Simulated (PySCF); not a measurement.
Bonds: Al1-C2 1.947 Å, Al1-C6 1.947 Å, Al1-B10 2.185 Å, Al1-H13 1.776 Å, Al1-H14 1.775 Å, B10-H13 1.283 Å, B10-H14 1.284 Å. C2 carries H3, H4, H5; C6 carries H7, H8, H9; B10 carries H11, H12.

[PySCF 2.14: geometry from PBE0-D3(BJ)/def2-SVP; NMR shieldings at B3LYP/pcSseg-1 (pcSseg-2 on Al)/GIAO; averaged over atoms made equivalent by symmetry, fast rotation or ring inversion; gas phase; one computed conformer; non-relativistic Hamiltonian]

Referencing at the same level of theory: $^{13}$C and $^{1}$H against TMS; $^{27}$Al vs [Al(H2O)6]3+; BF3·OEt2 for $^{11}$B.

```json
{"atoms": "C2/C6", "nucleus": "$^{13}$C", "count": "2", "δ (ppm)": "-11.3"}
{"atoms": "H11/H12", "nucleus": "$^{1}$H", "count": "2", "δ (ppm)": "?"}
{"atoms": "B10", "nucleus": "$^{11}$B", "count": "1", "δ (ppm)": "-23.8"}
{"atoms": "H3/H4/H5/H7/H8/H9", "nucleus": "$^{1}$H", "count": "6", "δ (ppm)": "-0.23"}
{"atoms": "Al1", "nucleus": "$^{27}$Al", "count": "1", "δ (ppm)": "253.1"}
{"atoms": "H13/H14", "nucleus": "$^{1}$H", "count": "2", "δ (ppm)": "?"}
```

Problem. Estimate the values marked ?.

Solution. 
- H11/H12: 2.44 ppm, hydrogen on a boron bonded to Al
- H13/H14: -0.24 ppm, bridging hydrogen

Hydrogens on boron are broadened and split by $^{11}$B (spin 3/2, 80 %) and 10B (spin 3). Hydrides on Al or Ga are broadened by the quadrupolar metal nucleus. Shifts are as computed, not scaled to solution data. Of 1309 compounds with measured shifts, 239 miss one by over three times the rms of a fit or turn the order of signals round; such compounds aren't used in these exercises.

The B3LYP/pcSseg-1 Al:pcSseg-2 NMR shielding run behind this (14 atoms in its input) took 9.3 s (wall time) on one thread of Arm Neoverse V1, with a peak memory of 0.7 GiB. The host was shared with other jobs.
